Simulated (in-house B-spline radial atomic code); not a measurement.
Whole-atom quantities along the 81-electron series, configuration 1s2 2s2 2p6 3s2 3p6 3d10 4s2 4p6 4d10 4f14 5s2 5p6 5d10 6s2 6p1/2(1). Breit and QED terms are first order and not part of the total energy; the density at the nucleus is averaged over the nuclear charge. Computed with an all-electron radial atomic-structure program (B-spline basis): Dirac-Hartree-Fock, jj configuration that fills j = l - 1/2 first, finite nuclei.

```json
{"ion": "Tl", "Z": "81", "E/Z² (Eh)": "-3.0902", "Σ<r²> (bohr²)": "68.648", "n(0)/Z³ (bohr⁻³)": "4.288", "Lamb diamagnetic shielding (ppm)": "11225.6", "repulsion over attraction": "0.14606", "Breit energy (eV)": "630.36", "self-energy (eV)": "543.24", "vacuum polarisation (eV)": "-108.4"}
{"ion": "Pb+", "Z": "82", "E/Z² (Eh)": "?", "Σ<r²> (bohr²)": "?", "n(0)/Z³ (bohr⁻³)": "?", "Lamb diamagnetic shielding (ppm)": "?", "repulsion over attraction": "?", "Breit energy (eV)": "?", "self-energy (eV)": "?", "vacuum polarisation (eV)": "?"}
{"ion": "Bi2+", "Z": "83", "E/Z² (Eh)": "-3.1303", "Σ<r²> (bohr²)": "49.11", "n(0)/Z³ (bohr⁻³)": "4.6678", "Lamb diamagnetic shielding (ppm)": "11678.2", "repulsion over attraction": "0.14391", "Breit energy (eV)": "687.4", "self-energy (eV)": "599.39", "vacuum polarisation (eV)": "-123.2"}
{"ion": "Po3+", "Z": "84", "E/Z² (Eh)": "-3.1504", "Σ<r²> (bohr²)": "43.862", "n(0)/Z³ (bohr⁻³)": "4.866", "Lamb diamagnetic shielding (ppm)": "11907.7", "repulsion over attraction": "0.14274", "Breit energy (eV)": "717.36", "self-energy (eV)": "629.33", "vacuum polarisation (eV)": "-131.29"}
{"ion": "At4+", "Z": "85", "E/Z² (Eh)": "-3.1704", "Σ<r²> (bohr²)": "39.764", "n(0)/Z³ (bohr⁻³)": "5.1031", "Lamb diamagnetic shielding (ppm)": "12140", "repulsion over attraction": "0.14152", "Breit energy (eV)": "748.34", "self-energy (eV)": "660.59", "vacuum polarisation (eV)": "-139.94"}
{"ion": "Rn5+", "Z": "86", "E/Z² (Eh)": "-3.1904", "Σ<r²> (bohr²)": "36.421", "n(0)/Z³ (bohr⁻³)": "5.2746", "Lamb diamagnetic shielding (ppm)": "12374.4", "repulsion over attraction": "0.14028", "Breit energy (eV)": "780.3", "self-energy (eV)": "693.2", "vacuum polarisation (eV)": "-148.98"}
{"ion": "Fr6+", "Z": "87", "E/Z² (Eh)": "-3.2105", "Σ<r²> (bohr²)": "33.612", "n(0)/Z³ (bohr⁻³)": "5.5237", "Lamb diamagnetic shielding (ppm)": "12612.3", "repulsion over attraction": "0.139", "Breit energy (eV)": "813.35", "self-energy (eV)": "727.26", "vacuum polarisation (eV)": "-158.73"}
{"ion": "Ra7+", "Z": "88", "E/Z² (Eh)": "-3.2306", "Σ<r²> (bohr²)": "31.203", "n(0)/Z³ (bohr⁻³)": "5.7764", "Lamb diamagnetic shielding (ppm)": "12853.3", "repulsion over attraction": "0.1377", "Breit energy (eV)": "847.47", "self-energy (eV)": "762.85", "vacuum polarisation (eV)": "-169.07"}
{"ion": "Ac8+", "Z": "89", "E/Z² (Eh)": "-3.2507", "Σ<r²> (bohr²)": "29.105", "n(0)/Z³ (bohr⁻³)": "6.0867", "Lamb diamagnetic shielding (ppm)": "13097.9", "repulsion over attraction": "0.13638", "Breit energy (eV)": "882.74", "self-energy (eV)": "800.04", "vacuum polarisation (eV)": "-180.18"}
{"ion": "Th9+", "Z": "90", "E/Z² (Eh)": "-3.2707", "Σ<r²> (bohr²)": "27.257", "n(0)/Z³ (bohr⁻³)": "6.3196", "Lamb diamagnetic shielding (ppm)": "13345.2", "repulsion over attraction": "0.13506", "Breit energy (eV)": "919.09", "self-energy (eV)": "838.87", "vacuum polarisation (eV)": "-191.77"}
{"ion": "Pa10+", "Z": "91", "E/Z² (Eh)": "-3.2909", "Σ<r²> (bohr²)": "25.611", "n(0)/Z³ (bohr⁻³)": "6.6896", "Lamb diamagnetic shielding (ppm)": "13597.3", "repulsion over attraction": "0.13371", "Breit energy (eV)": "956.69", "self-energy (eV)": "879.5", "vacuum polarisation (eV)": "-204.42"}
{"ion": "U11+", "Z": "92", "E/Z² (Eh)": "-3.311", "Σ<r²> (bohr²)": "24.135", "n(0)/Z³ (bohr⁻³)": "6.9215", "Lamb diamagnetic shielding (ppm)": "13851.7", "repulsion over attraction": "0.13236", "Breit energy (eV)": "995.4", "self-energy (eV)": "921.93", "vacuum polarisation (eV)": "-217.45"}
{"ion": "Np12+", "Z": "93", "E/Z² (Eh)": "?", "Σ<r²> (bohr²)": "?", "n(0)/Z³ (bohr⁻³)": "?", "Lamb diamagnetic shielding (ppm)": "?", "repulsion over attraction": "?", "Breit energy (eV)": "?", "self-energy (eV)": "?", "vacuum polarisation (eV)": "?"}
{"ion": "Pu13+", "Z": "94", "E/Z² (Eh)": "?", "Σ<r²> (bohr²)": "?", "n(0)/Z³ (bohr⁻³)": "?", "Lamb diamagnetic shielding (ppm)": "?", "repulsion over attraction": "?", "Breit energy (eV)": "?", "self-energy (eV)": "?", "vacuum polarisation (eV)": "?"}
{"ion": "Am14+", "Z": "95", "E/Z² (Eh)": "-3.3718", "Σ<r²> (bohr²)": "20.486", "n(0)/Z³ (bohr⁻³)": "8.012", "Lamb diamagnetic shielding (ppm)": "14642.8", "repulsion over attraction": "0.12825", "Breit energy (eV)": "1119.36", "self-energy (eV)": "1061.56", "vacuum polarisation (eV)": "-262.73"}
```

Q: Fill in the row of Pb+.

A: E/Z² (Eh): -3.1103; Σ<r²> (bohr²): 56.386; n(0)/Z³ (bohr⁻³): 4.4718; Lamb diamagnetic shielding (ppm): 11450.9; repulsion over attraction: 0.14502; Breit energy (eV): 658.4; self-energy (eV): 570.71; vacuum polarisation (eV): -115.57.

Q: Fill in the row of Np12+.

A: E/Z² (Eh): -3.3313; Σ<r²> (bohr²): 22.802; n(0)/Z³ (bohr⁻³): 7.3581; Lamb diamagnetic shielding (ppm): 14112; repulsion over attraction: 0.13099; Breit energy (eV): 1035.49; self-energy (eV): 966.4; vacuum polarisation (eV): -231.88.

Q: Fill in the row of Pu13+.

A: E/Z² (Eh): -3.3515; Σ<r²> (bohr²): 21.591; n(0)/Z³ (bohr⁻³): 7.6218; Lamb diamagnetic shielding (ppm): 14374.6; repulsion over attraction: 0.12963; Breit energy (eV): 1076.72; self-energy (eV): 1012.89; vacuum polarisation (eV): -246.65.

Q: With what power of Z does the column «Σ<r²> (bohr²)» change over this range?

A: A fit of the logarithm of its size against log Z from Z = 81 to 95 has slope -7.08. Unscreened non-relativistic hydrogenic orbitals would give -2.

Cost: 15 timed runs behind this took 1.1 to 2.2 s of wall time each (median 1.5 s), on one thread (processor not recorded).
